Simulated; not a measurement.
Results of a calculation; reference values are marked as such.
Numerical settings for neutral flerovium, [Rn] 5f14 6d10 7s2 7p2. Level of theory: scalar-relativistic Kohn-Sham, r2SCAN, spin-polarised, spherical densities, finite nucleus; open shells are filled with parallel spins first (spin-orbit coupling, left out, can overturn this in heavy ions); meta-GGA in the generalised Kohn-Sham scheme; Fermi nuclear charge, rms radius 6.1 fm (estimated from 0.836 A^(1/3) + 0.57 fm) (a radial shooting solver on a logarithmic mesh with Libxc functionals). The defaults (mesh step 0.008 in ln r, mesh end at 40 bohr or more with all orbitals vanishing there, Anderson mixing 0.5 over 9 steps, residual threshold near 1e-9 with the energy settled to 1e-9 hartree or 1e-11 of itself, here a cap of 88 iterations) give E = -49237.313 hartree and 7p at -3.859 eV in 11 iterations. Run on one thread of a shared host, so times are rough (Arm Neoverse V1): 0.35 s of CPU time, 0.35 s wall, 11 iterations on 2440 mesh points. Changes against that run (0 stands for a change within the tolerance of the run):

| setting | iterations | converged | E (mhartree) | e(7p) (meV) | CPU (s) |
|---|---|---|---|---|---|
| mesh step in ln r 0.003 | 11 | yes | 0 | +0.0163 | 0.89 |
| mesh step in ln r 0.02 | 11 | yes | 0 | 0 | 0.15 |
| mesh step in ln r 0.03 | 11 | yes | +1.09 | 0 | 0.11 |
| mesh end (bohr) 5 | 11 | yes | +176 | +3.82e+03 | 0.33 |
| mesh end (bohr) 400 | 11 | yes | 0 | 0 | 0.35 |
| residual threshold 1e-16 | 88 | no | 0 | -0.123 | 1 |
| residual threshold 1e-13 | 36 | yes | 0 | -0.123 | 0.63 |
| mixing 0.01 | 18 | yes | 0 | -0.194 | 0.54 |
| linear mixing, mixing 0.5 | 22 | yes | +0.00361 | -0.105 | 0.59 |
| linear mixing, mixing 0.05 | 88 | no | -5.42 | -7.78 | 2.4 |
| mixing history 2 | 15 | yes | +0.0039 | -0.133 | 0.43 |
| iteration cap 5 | 5 | no | +14 | +1.39 | 0.18 |

Settings that end as converged yet miss the energy by more than 1 mhartree: mesh step in ln r 0.03 (+0.00109 hartree); mesh end (bohr) 5 (+0.176 hartree). A mesh that ends early acts as a hard wall.
